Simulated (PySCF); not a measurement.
No²⁺: ionisation energy

No²⁺ [Rn] 5f14 (1S) → No³⁺ [Rn] 5f13 (2F), as a difference of total energies. Computed with PySCF 2.14 in cc-pVDZ-X2C (9s8p6d4f1g, 100 functions), with scalar relativity by spin-free X2C-1e. Correlated levels: valence: [Xe] 4f14 5d10 frozen. The calculations carry no spin-orbit coupling.

```
           method  ionisation energy (eV)
              UHF                  24.676
    MP2 (valence)                  28.293
SCS-MP2 (valence)                  27.785
   CCSD (valence)                  27.127
CCSD(T) (valence)                  27.280
```

Question: How much does correlation contribute at CCSD(T) (valence)?

Answer: 27.280 − (24.676) = 2.604 eV, measured against UHF.

A first-order spin-orbit estimate (lowest level to lowest level, LS coupling) adds -1.090 eV.

Errors of the correlated levels include the incompleteness of this basis and the frozen core.

For comparison: 25.8 ± 0.4 eV (semi-empirical (NIST evaluation); NIST Atomic Spectra Database, ionization energies).
